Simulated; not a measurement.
Ionisation ladder of niobium, from Nb22+ to Nb40+. Each ion is in the ground configuration listed by NIST, and IE = E(next ion) - E(this ion), with E = 0 for the bare nucleus. All-electron calculation, Dirac Kohn-Sham, BLYP, spin-unpolarised, spherical densities, finite nucleus; open shells fill j = l - 1/2 first; Fermi nuclear charge, rms radius 4.324 fm. Program: a radial shooting solver on a logarithmic mesh with Libxc functionals.

species,configuration,"IE, Delta-SCF (eV)",-e(HOMO) (eV),HOMO,"IE, NIST (eV)",kind,error (eV)
Nb22+,[Ar] 3d1,1001.1,969.06,3d3/2,1000,theory,+1.1
Nb23+,[Ar],1178.5,1149.5,3p3/2,1176,semi-emp.,+2.5
Nb24+,[Ne] 3s2 3p5,1237.1,1207.7,3p3/2,1231,semi-emp.,+6.5
Nb25+,[Ne] 3s2 3p4,1296.3,1266.6,3p3/2,1294,semi-emp.,+2.6
Nb26+,[Ne] 3s2 3p3,1356.1,1326.1,3p3/2,1368,semi-emp.,-11.9
Nb27+,[Ne] 3s2 3p2,1440.2,1409.4,3p1/2,1439,semi-emp.,+1.2
Nb28+,[Ne] 3s2 3p1,1502.0,1471.1,3p1/2,1488,semi-emp.,+14.0
Nb29+,[Ne] 3s2,1629.2,1599.9,3s1/2,1626,semi-emp.,+3.3
Nb30+,[Ne] 3s1,1687.0,1658.2,3s1/2,1685.0,semi-emp.,+2.0
Nb31+,[Ne],4022.5,3937.6,2p3/2,4020,semi-emp.,+2.4
Nb32+,[He] 2s2 2p5,4193.7,4107.7,2p3/2,4187,semi-emp.,+6.7
Nb33+,[He] 2s2 2p4,4367.2,4280.1,2p3/2,4369,semi-emp.,-1.8
Nb34+,[He] 2s2 2p3,4542.5,4454.5,2p3/2,4540,semi-emp.,+2.5
Nb35+,[He] 2s2 2p2,4832.6,4741.3,2p1/2,4815,semi-emp.,+17.6
Nb36+,[He] 2s2 2p1,5015.8,4924.2,2p1/2,5011,semi-emp.,+4.8
Nb37+,[He] 2s2,5279.0,5203.9,2s1/2,5265,semi-emp.,+14.0
Nb38+,[He] 2s1,5423.1,5353.2,2s1/2,5426.1,theory,-3.0
Nb39+,[He],22747,22427,1s1/2,22648.0,theory,+98.6
Nb40+,1s1,23346,23062,1s1/2,23388.9,theory,-42.9

Reference values: NIST Atomic Spectra Database (exp. = measured, semi-emp. = semi-empirical, theory = theoretical value adopted there). Errors are taken from the NIST values before rounding. The ionisation energy per charge of the ion left behind rises most, in proportion, at Nb39+ ([He]), from 139.05 to 568.67 eV. Against the entries that are not theoretical the mean signed error is +0.2 % and the largest +0.9 %. Spin polarisation and multiplet splitting are left out, so open shells lie too high by an amount that depends on their filling.

Beside tabulated values, note that spin-unpolarised runs miss the spin-polarisation part of the exchange energy of open shells.

Run times: 19 timed runs behind this took 0.03 to 0.11 s of wall time each (median 0.05 s), on one thread (processor not recorded).
